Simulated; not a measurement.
Results of a calculation; reference values are marked as such.
All-electron atom: Rn XX in [Kr] 4d10 4f14 5s2 5p5. Code: a radial shooting solver on a logarithmic mesh with Libxc functionals. Model: scalar-relativistic Kohn-Sham, PBEsol, spin-polarised, spherical densities, finite nucleus; open shells are filled with parallel spins first (spin-orbit coupling, left out, can overturn this in heavy ions); Fermi nuclear charge, rms radius 5.6915 fm.

Radial electron density D(r) = 4 pi r^2 rho(r):

```
   r/bohr * D(r) (the largest magnitude, 164, reaches the edge; | marks zero)
 0.002236 |              *
 0.002562 |                *
 0.002935 |                   *
 0.003336 |                      *
 0.003821 |                         *
 0.004378 |                            *
 0.005016 |                               *
 0.005701 |                                  *
 0.006531 |                                    *
 0.007483 |                                      *
 0.008573 |                                       *
 0.009822 |                                        *
  0.01116 |                                       *
  0.01279 |                                      *
  0.01465 |                                     *
  0.01679 |                                    *
  0.01923 |                                   *
  0.02186 |                                    *
  0.02504 |                                      *
  0.02869 |                                          *
  0.03287 |                                               *
  0.03766 |                                                   *
   0.0428 |                                                      *
  0.04904 |                                                      *
  0.05618 |                                                   *
  0.06437 |                                               *
  0.07375 |                                           *
  0.08382 |                                          *
  0.09603 |                                            *
     0.11 |                                                *
    0.126 |                                                   *
   0.1444 |                                                  *
   0.1641 |                                            *
    0.188 |                                    *
   0.2154 |                              *
   0.2468 |                              *
   0.2828 |                                 *
   0.3214 |                                   *
   0.3682 |                                 *
   0.4218 |                           *
   0.4833 |                   *
   0.5493 |             *
   0.6293 |         *
    0.721 |      *
    0.826 |    *
   0.9464 |  *
    1.076 | *
    1.232 |*
    1.412 *
    1.617 *
    1.853 *
    2.106 *
    2.413 *
```

D(r) has 4 maxima, at r = 0.00974, 0.0464, 0.130, 0.327 bohr, and minima at 0.0192, 0.0825, 0.233 bohr, inside which lie 1.86, 10.89, 30.14 electrons.

Timing: the calculation behind this took 0.25 s (wall time) on one thread (processor not recorded).
